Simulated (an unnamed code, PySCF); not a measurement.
Gas-phase reaction in SMILES: CC[N-]CC -> CC(C)C[NH-]
Geometries: B3LYP-D3(BJ)/def2-TZVP minima from the unnamed code, one conformer each, not searched for the lowest. Frequencies are from the unnamed code or PySCF.

Property: isomerisation energy (enthalpy at 298 K, with B3LYP-D3(BJ) rigid-rotor harmonic-oscillator terms), in kcal/mol. Cores are frozen in the correlated levels unless marked. Spin-orbit coupling is left out. Non-relativistic. Anions need diffuse functions: aug- sets have them; def2-D sets add few; the other sets have none. CBS marks a two-point X^-3 extrapolation of the correlation energy; Hartree-Fock from the larger set. The bracket is a focal-point correction in the basis named.

```json
[
 {"level": "PBE0-D3(BJ)/def2-TZVP", "program": "unnamed code + dftd3", "isomerisation energy (kcal/mol)": "1.2"},
 {"level": "BHLYP/def2-TZVPD", "program": "unnamed code", "isomerisation energy (kcal/mol)": "0.5"},
 {"level": "MP2/aug-cc-pVDZ", "program": "unnamed code", "isomerisation energy (kcal/mol)": "-2.6"},
 {"level": "MP2/cc-pVQZ", "program": "unnamed code", "isomerisation energy (kcal/mol)": "-0.4"},
 {"level": "RI-MP2/cc-pVTZ", "program": "unnamed code", "isomerisation energy (kcal/mol)": "0.9"},
 {"level": "CCSD(T) with core electrons/cc-pwCVTZ", "program": "unnamed code", "isomerisation energy (kcal/mol)": "1.1"},
 {"level": "RI-MP2/CBS(aug-cc-pVTZ,aug-cc-pVQZ)+[CCSD(T)-MP2]/aug-cc-pVTZ", "program": "unnamed code", "isomerisation energy (kcal/mol)": "-1.6"}
]
```
